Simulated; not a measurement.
Reactions of CH₇ClOSi₂, SMILES `CO[SiH2][SiH2]Cl`.

Computed with an electronic-structure code on PBE0-D4/def2-TZVP structures; ΔE is electronic, products minus reactants. CCSD(T)/CBS is the MP2 limit (def2-TZVPP, def2-QZVPP) plus CCSD(T) − MP2 in def2-TZVPP, frozen cores. This one scheme is used for every species. Double bonds are as drawn, so ΔE can hold a change between cis and trans. Functionals use def2-TZVPP. For Ge, Se outer-core shells are correlated without core-valence functions, which leaves a few kJ/mol of doubt a bond. Scalar relativity is left out up to krypton. One conformer a species, not always the lowest. Close contacts that the SMILES don't draw, and that count in the energies: Cl···B 2.28 Å in `B[SiH2][SiH2]Cl`; Cl···B 2.10 Å in `B[SiH2][SiH2][SiH2]Cl`.

| reaction | CCSD(T)/CBS(def2) (eV) |
| --- | --- |
| `CO[SiH2][SiH2]Cl` + BH₃ → `B[SiH2][SiH2]Cl` + CH₃OH | 1.02 |
| `CO[SiH2][SiH2]Cl` + `B[SiH2]N` → `B[SiH2][SiH2][SiH2]Cl` + `CON` | 3.18 |
| `CO[SiH2][SiH2]Cl` + `CB(O)[SeH]` → `COB(C)[SeH]` + `O[SiH2][SiH2]Cl` | ? |
| `CO[SiH2][SiH2]Cl` + `[NH2][GeH2][Cl]` → `Cl[SiH2][NH][GeH2][Cl]` + `CO[SiH3]` | -0.79 |
| `CO[SiH2][SiH2]Cl` + `C/C=C/O` → `C/C=C\OC` + `O[SiH2][SiH2]Cl` | -0.10 |
| `CO[SiH2][SiH2]Cl` + CH₃OH → `CO[SiH2]OC` + `[SiH3]Cl` | ? |

(1) Fill in the missing values. (Best estimate.)

Largest T1 diagnostic: 0.013, for `B[SiH2][SiH2][SiH2]Cl`.

Answers

(1) Computed: `CO[SiH2][SiH2]Cl` + `CB(O)[SeH]` → `COB(C)[SeH]` + `O[SiH2][SiH2]Cl`: -0.10 eV; `CO[SiH2][SiH2]Cl` + CH₃OH → `CO[SiH2]OC` + `[SiH3]Cl`: -1.25 eV.

Wall-clock times of runs on species here (4 to 13 atoms): PBE0-D4/def2-TZVPP single point (17 runs), 0.45 to 6.5 s each on 2 to 4 threads, plus one NVIDIA H100 GPU for one of the runs; PBE0-D4/def2-TZVP vibrational analysis (15 runs), 3.5 s to 4.8 min each on 2 to 4 threads. They ran on various AMD EPYC, Arm Neoverse and Intel Xeon processors (where recorded). Some hosts and some GPUs were shared with other jobs. The program was a development build.
